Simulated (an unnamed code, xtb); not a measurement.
Two structures of C2H3FInNa

Structure X is a singlet given by its coordinates and structure Y is a singlet given by its coordinates. Both are isolated molecules in the gas phase, relaxed with r2SCAN-D4/def2-SVP.

X (Å):

```xyz
8

C    -1.4660   -0.6145    0.9395
C    -0.9372    0.4999    0.9030
F    -1.2624    2.7712   -1.0439
In   -0.0689    2.5643    0.6941
Na   -2.2353    0.9911   -1.1705
H    -1.8693   -1.6070    1.0632
H    -0.7746    3.6243    1.8562
H     1.5535    2.4715    0.1187
```

Close contacts (Å): C1–C2 1.23, C1–Na5 2.76, C2–In4 2.25, C2–Na5 2.50, F3–In4 2.12, F3–Na5 2.03, In4–Na5 3.26, C1–H6 1.08, In4–H7 1.72, In4–H8 1.72.

Y (Å):

```xyz
8

C     0.3979   -0.0087   -1.6474
C     1.2453    0.3012   -0.6354
F    -0.4961   -0.4792    1.8815
In    1.4848   -1.1575    1.3083
Na   -0.8515    0.9668    0.5167
H     2.1083    0.9104   -0.9676
H    -0.4782   -0.6717   -1.4944
H     0.5267    0.3003   -2.6997
```

Close contacts (Å): C1–C2 1.36, C1–Na5 2.68, C2–In4 2.44, C2–Na5 2.48, F3–In4 2.17, F3–Na5 2.02, In4–Na5 3.26, C1–H7 1.11, C1–H8 1.10, C2–H6 1.11.

Q: Which of the two would you expect CCSD(T)/def2-SVP + ΔMP2/def2-TZVPP electronic energies to favour?

A: Structure Y; the calculation gives E(Y) − E(X) = −1.168 eV.

Level by level:

| level | geometry | E(Y) − E(X) (eV) | departure from the last row (eV) | job, with rough time for the two |
| --- | --- | --- | --- | --- |
| r2SCAN-D4/def2-SVP | r2SCAN-D4/def2-SVP | −1.354 | −0.186 | optimisation, 46 s |
| HF/def2-SVP | r2SCAN-D4/def2-SVP | −1.023 | +0.146 | part of the CCSD(T) run |
| MP2/def2-SVP | r2SCAN-D4/def2-SVP | −0.895 | +0.273 | part of the CCSD(T) run |
| CCSD(T)/def2-SVP | r2SCAN-D4/def2-SVP | −1.053 | +0.115 | single point |
| CCSD(T)/def2-SVP + ΔMP2/def2-TZVPP | r2SCAN-D4/def2-SVP | −1.168 |  | single point, 38 s |

None of the levels shown reverses the order. The largest departure from CCSD(T)/def2-SVP + ΔMP2/def2-TZVPP is that of MP2/def2-SVP, 0.273 eV. Levels run at GFN2-xTB geometries aren't shown. The last row adds to CCSD(T) the change of the MP2 difference between the two basis sets, here −0.115 eV.

With harmonic frequencies from r2SCAN-D4/def2-SVP (ideal gas, rigid rotor, one conformer each, 298.15 K, 1 atm): the zero-point term adds +0.253 eV; ΔH is −0.928 and ΔG −0.918 eV.

The correlated steps freeze 8 core orbitals; the filled d shell of In is correlated; the last core shell of Na is correlated, in a basis made for valence electrons. Atoms past krypton carry core potentials in the def2 sets and no spin–orbit term is included. Mirror images aren't counted in ΔG. Run with the unnamed code; the last row on 2 threads of Arm Neoverse V1 on a shared host.

Hardware: 2 threads of Arm Neoverse V1. The machines were shared with other jobs. The unnamed code was a development build.
